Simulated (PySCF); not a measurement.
# Rn²⁺ (radon, charge +2) across methods

[Xe] 4f14 5d10 6s1 6p5, high-spin 3P determinant (an excited configuration). All numbers are calculated (PySCF 2.14, scalar relativity by spin-free X2C-1e, in x2c-TZVPPall (11s7p6d3f, 83 functions)).

```
method   E (hartree)  mean ε 6s α (eV)  mean ε 6p α (eV)  mean ε 6p β (eV)  Σ⟨r²⟩ (bohr²)   ⟨S²⟩
  PBE0     -23560.63           -44.439           -27.878           -25.910          57.23  2.004
   PBE     -23560.99           -41.996           -26.416           -24.994          57.20  2.003
   UHF  -23554.35299           -50.665           -31.317           -27.360          57.92  2.012
 HSE06     -23560.35           -43.918           -27.410           -25.512          57.30  2.003
r2SCAN     -23560.82           -43.004           -26.944           -25.101          57.22  2.007
revPBE     -23561.61           -41.964           -26.395           -24.929          57.19  2.004
 TPSSh     -23559.93           -43.090           -27.107           -25.383          57.24  2.004
```

Question: Estimate the same row for LDA.

Answer: E (hartree) = -23547.12; mean ε 6s α (eV) = -42.239; mean ε 6p α (eV) = -26.558; mean ε 6p β (eV) = -25.268; Σ⟨r²⟩ (bohr²) = 57.11; ⟨S²⟩ = 2.002.

Spin-orbit coupling, absent here, splits the open shell strongly.
